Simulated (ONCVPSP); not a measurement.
## Varying the ONCV potential for polonium (Po)

Base potential:

ONCVPSP 4.0.1 input, shortened (lines: element, Z, core and valence counts, functional; n l f; lmax; l rc ep ncon nbas qcut; lloc lpopt rc5 dvloc0; l nproj debl; icmod fcfact rcfact), PBEsol, scalar-relativistic:

```
  Po 84.00   13    2  -116133      upf
    1    0    2.00
    2    0    2.00
    2    1    6.00
    3    0    2.00
    3    1    6.00
    3    2   10.00
    4    0    2.00
    4    1    6.00
    4    2   10.00
    4    3   14.00
    5    0    2.00
    5    1    6.00
    5    2   10.00
    6    0    2.00
    6    1    4.00
    2
    0    1.75    0.00    3    7    3.40
    1    1.75    0.00    5   10    4.30
    2    2.20    0.04    4    8    4.60
    1    5    1.75    0.00
    0    1    3.90
    1    0    2.00
    2    3    0.60
    3    4.50    1.20
```

Cutoffs, loose and tight: the cutoffs (Ha) at which the residual kinetic energy of the hardest occupied pseudo-wave falls to 1 and 0.1 mHa per electron. They do not see the model core or the augmentation charge, which bear on the density cutoff. Test errors are all-electron minus pseudo excitation energies from the reference, over the configurations 6s2 6p3; 6s2 6p2; 6s2 6p1; 6s1 6p4. A dash means not determined; rows that change the core or the reference have their own tests.

A true bound ghost makes a file unfit for plane-wave use even where its test errors are small: the radial tests pick states by their node count and pass the ghost by.

| change | outcome | cutoff, loose | cutoff, tight | bound ghosts | GHOST(+) flags above zero | largest test error (meV) |
| --- | --- | --- | --- | --- | --- | --- |
| base | generated | 99 Ha | 114 Ha | s, d | d | -100 |
| d: rc 1.8 | failed: ERROR pspot: first pseudo wave function has node, program will stop | – | – | – | – | – |
| d: rc 2.16 | failed: ERROR pspot: first pseudo wave function has node, program will stop | – | – | – | – | – |
| d: rc 2.4 | generated | 99 Ha | 114 Ha | s, d | d | -100 |
| d: rc 2.58 | generated | 99 Ha | 114 Ha | s, d | d | -100 |
| d: rc 2.86 | generated | 99 Ha | 114 Ha | s, d | none | -100 |
| d: rc 3.22 | generated | 99 Ha | 114 Ha | s, d | none | -100 |

Problem. What comes out with this change to the base: d: rc 1.58?

Solution. outcome: failed: test_data: rc < rc(lloc) for l = 2. Not allowed.. Cause: the input breaks a rule of the program: no channel may have a smaller radius than the local channel.

Reading the sweep of the d radius (base included, trends over the rows without a ghost): Bound ghosts are found at 2.2, 2.4, 2.58, 2.86, 3.22 bohr. Every judged row has one, so this setting neither creates nor removes them. The generation fails at 1.58, 1.8, 2.16 bohr.

Cost: 7 of the runs behind this (ONCVPSP; 2 unconverged or failed) lasted 0.88 to 4.2 s of wall time each (median 4.1 s), on one thread (processor not recorded).
